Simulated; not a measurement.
Values are calculated unless marked as measured or tabulated.
Bk IV, configuration [Rn] 5f8. Level of theory: Dirac Kohn-Sham, exchange-only LDA, spin-unpolarised, spherical densities, finite nucleus; open shells are shared between the two j in proportion to 2j + 1; Fermi nuclear charge, rms radius 5.82 fm (estimated from 0.836 A^(1/3) + 0.57 fm) (a radial shooting solver on a logarithmic mesh with Libxc functionals).

Spin-orbit splittings of the eigenvalues, e(l+1/2) - e(l-1/2), with zeta = 2 splitting/(2l+1) and mean radii in bohr:

| shell | occ. | splitting (eV) | zeta (eV) | <r> j=l-1/2 | <r> j=l+1/2 |
|---|---|---|---|---|---|
| 2p | 6 | 4991 | 3327 | 0.04178 | 0.05271 |
| 3p | 6 | 1166 | 777.1 | 0.1271 | 0.1467 |
| 3d | 10 | 229.3 | 91.70 | 0.1261 | 0.1318 |
| 4p | 6 | 312.2 | 208.1 | 0.2910 | 0.3291 |
| 4d | 10 | 56.33 | 22.53 | 0.3236 | 0.3346 |
| 4f | 14 | 15.33 | 4.380 | 0.3191 | 0.3244 |
| 5p | 6 | 79.12 | 52.75 | 0.6212 | 0.7017 |
| 5d | 10 | 11.80 | 4.720 | 0.7728 | 0.8006 |
| 5f | 8 | 1.575 | 0.4499 | 1.152 | 1.185 |
| 6p | 6 | 13.02 | 8.681 | 1.459 | 1.698 |

The run behind this took 0.28 s of wall time on one thread (processor not recorded).
